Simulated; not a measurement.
All-electron atom: Ga+ in [Ar] 3d10 4s2. All-electron calculation, scalar-relativistic Kohn-Sham, HCTH/407, spin-unpolarised, spherical densities, finite nucleus; Fermi nuclear charge, rms radius 3.9973 fm. Program: a radial shooting solver on a logarithmic mesh with Libxc functionals.

Radial electron density D(r) = 4 pi r^2 rho(r):

| r (bohr) | D(r) (e/bohr) |
|---|---|
| 0.002774 | 1.908 |
| 0.003612 | 3.030 |
| 0.004741 | 4.800 |
| 0.006173 | 7.347 |
| 0.008103 | 11.08 |
| 0.01055 | 15.92 |
| 0.01385 | 22.08 |
| 0.01803 | 28.58 |
| 0.02367 | 34.49 |
| 0.03082 | 37.72 |
| 0.04046 | 37.15 |
| 0.05268 | 33.57 |
| 0.0686 | 30.59 |
| 0.09004 | 32.65 |
| 0.1172 | 39.49 |
| 0.1539 | 43.98 |
| 0.2004 | 38.45 |
| 0.263 | 26.48 |
| 0.3425 | 21.15 |
| 0.4496 | 24.89 |
| 0.5854 | 26.45 |
| 0.7684 | 19.54 |
| 1 | 10.42 |
| 1.313 | 4.585 |
| 1.71 | 2.296 |
| 2.227 | 1.267 |
| 2.923 | 0.5502 |
| 3.806 | 0.1660 |
| 4.995 | 0.02485 |
| 6.505 | 0.001538 |

D(r) has 3 maxima, at r = 0.0339, 0.154, 0.540 bohr, and minima at 0.0720, 0.340 bohr, inside which lie 2.08, 10.91 electrons.

Time and hardware: the calculation behind this needed 0.11 s of wall time on one thread (processor not recorded).
